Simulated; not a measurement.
Sg II, 105 electrons, occupied as [Rn] 5f14 6d3 7s2.

All-electron calculation, scalar-relativistic Kohn-Sham, r2SCAN, spin-polarised, spherical densities, finite nucleus; open shells are filled with parallel spins first (spin-orbit coupling, left out, can overturn this in heavy ions); meta-GGA in the generalised Kohn-Sham scheme; Fermi nuclear charge, rms radius 5.97 fm (estimated from 0.836 A^(1/3) + 0.57 fm). Program: a radial shooting solver on a logarithmic mesh with Libxc functionals.

Energy parts (eV):
| part | energy |
|---|---|
| total | -1100951.47 |
| kinetic | 1394894.57 |
| electron-nucleus | -2877549.36 |
| Hartree | 398405.53 |
| exchange-correlation | -16702.20 |

Orbitals (lengths in bohr, moments of r in powers of bohr; <r^-3> diverges for s and p1/2):
orbital,occ.,eigenvalue (eV),<1/r>,<r^2>,<r>,<r^-3>
1s down,1,-165879.5,163.2,0.0001702,0.01087,-
1s up,1,-165879.5,163.2,0.0001702,0.01087,-
2s up,1,-32929.79,38.59,0.002492,0.04557,-
2s down,1,-32929.69,38.59,0.002492,0.04557,-
2p up,3,-25665.25,29.10,0.002455,0.04465,89280
2p down,3,-25665.16,29.10,0.002455,0.04465,89280
3s up,1,-8705.879,13.95,0.01607,0.1183,-
3s down,1,-8705.877,13.95,0.01607,0.1183,-
3p up,3,-6745.071,11.36,0.01853,0.1262,22980
3p down,3,-6745.066,11.36,0.01853,0.1262,22980
3d up,5,-5407.155,10.31,0.01570,0.1160,2177
3d down,5,-5407.106,10.31,0.01570,0.1160,2177
4s up,1,-2417.760,6.107,0.07220,0.2529,-
4s down,1,-2417.703,6.107,0.07220,0.2529,-
4p up,3,-1780.187,5.123,0.08851,0.2792,6507
4p down,3,-1780.149,5.123,0.08851,0.2792,6507
4d up,5,-1267.914,4.600,0.09558,0.2884,577.3
4d down,5,-1267.858,4.600,0.09557,0.2884,577.3
4f up,7,-771.2973,4.249,0.08824,0.2763,134.4
4f down,7,-771.2401,4.249,0.08823,0.2763,134.4
5s up,1,-594.2271,2.846,0.2880,0.5077,-
5s down,1,-594.0397,2.846,0.2881,0.5077,-
5p up,3,-387.4443,2.381,0.3777,0.5803,1743
5p down,3,-387.3030,2.380,0.3779,0.5804,1742
5d up,5,-206.1571,2.020,0.4971,0.6620,133.8
5d down,5,-206.0531,2.019,0.4969,0.6620,133.7
6s up,1,-101.6848,1.238,1.321,1.087,-
6s down,1,-100.9797,1.248,1.301,1.080,-
6p up,3,-51.2523,0.9449,2.127,1.375,288.3
6p down,3,-49.4796,0.9600,2.071,1.357,300.5
5f up,7,-39.6309,1.520,0.8865,0.8636,19.73
5f down,7,-39.2752,1.528,0.8694,0.8569,19.92
7s up,1,-15.1332,0.4631,8.378,2.735,-
7s down,1,-13.3280,0.4342,9.339,2.885,-
6d up,3,-12.8617,0.6014,5.225,2.122,10.55
6d down,0,-10.3951,0.5913,5.631,2.187,10.38

The highest occupied level is 6d up at -12.862 eV. For comparison, the ionisation energy in NIST's Atomic Spectra Database is 17.1 eV (semi-empirical). In exact Kohn-Sham theory the highest level is minus the ionisation energy, but local and semilocal functionals leave it too shallow, through self-interaction and a potential that decays too fast; potentials with the right tail come closer. The spin density at the nucleus is 49.2 e/bohr^3 (1s 0.8, 2s -6.9, 3s 3.7, 4s 7.0, 5s 1.1, 6s -123.0, 7s 166.4). Summed over all electrons, <r^2> = 71.90 bohr^2, which gives a Langevin (diamagnetic) susceptibility term of -56.9 x 10^-6 cm^3/mol. Spin moment in Bohr magnetons: 3. The density falls to 0.001 e/bohr^3 at r = 4.44 bohr.

Timing: the run behind this needed 0.27 s of wall time on one thread (processor not recorded).
